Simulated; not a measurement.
Species: neutral hassium. Configuration: [Rn] 5f14 6d6 7s2. All-electron calculation, scalar-relativistic Kohn-Sham, LDA (Slater exchange, VWN5 correlation), spin-polarised, spherical densities, finite nucleus; open shells are filled with parallel spins first (spin-orbit coupling, left out, can overturn this in heavy ions); Fermi nuclear charge, rms radius 5.97 fm (estimated from 0.836 A^(1/3) + 0.57 fm); hard spherical wall at 4 bohr. Program: a radial shooting solver on a logarithmic mesh with Libxc functionals.

Normalised radial functions P(r) = r R(r), r in bohr:

```
   r/bohr * 6p down, o 5f up, + 5f down (the largest magnitude, 1.23, reaches the edge; | marks zero, & curves that meet)
0.0005348                             &
0.0006176                             &
0.0007132                             &
0.0008237                             &
0.0009513                             &
 0.001099                             &
 0.001269                             &
 0.001465                             &
 0.001692                             &
 0.001954                             &
 0.002257                             &
 0.002607                             &
  0.00301                             &*
 0.003477                             &*
 0.004015                             &*
 0.004637                             &*
 0.005355                             &*
 0.006185                             & *
 0.007142                             & *
 0.008249                             & *
 0.009526                             &  *
    0.011                             &  *
  0.01271                             &  *
  0.01467                             &   *
  0.01695                             &   *
  0.01957                             &    *
   0.0226                             &    *
   0.0261                             &    *
  0.03015                             &   *
  0.03481                             |& *
  0.04021                             |&*
  0.04606                             *&
   0.0532                            *| &
  0.06144                          *  |  &
  0.07096                        *    |   &
  0.08195                       *     |     &
  0.09464                       *     |       &
   0.1093                        *    |         &
   0.1262                           * |           &
   0.1458                             | *           &
   0.1684                             |     *        &
   0.1944                             |       *      &
   0.2245                             |       *    &
   0.2593                             |     *  &
   0.2995                             |* &
   0.3459                       * &   |
   0.3994                 +&          |
   0.4613          +o    *            |
   0.5327     &             *         |
   0.6153  &                      *   |
   0.7106  &                          |    *
   0.8206    &                        |            *
   0.9477        &                    |                   *
    1.095            &                |                      *
    1.264                &            |                      *
     1.46                    &        |                   *
    1.686                       &     |              *
    1.947                         o+  |          *
    2.249                           & |      *
    2.597                            &|   *
    2.999                             & *
    3.464                             &*
        4                             &
```

6p down: eigenvalue -39.511 eV, 4 radial nodes at r = 0.0478, 0.135, 0.304, 0.658 bohr, <r> = 1.30 bohr, 90 % of the charge inside 1.87 bohr. 5f up: eigenvalue -35.615 eV, 1 radial node at r = 0.321 bohr, <r> = 0.806 bohr, 90 % of the charge inside 1.24 bohr. 5f down: eigenvalue -35.149 eV, 1 radial node at r = 0.321 bohr, <r> = 0.802 bohr, 90 % of the charge inside 1.23 bohr.

Timing: the run behind this took 0.44 s of wall time on one thread (processor not recorded).
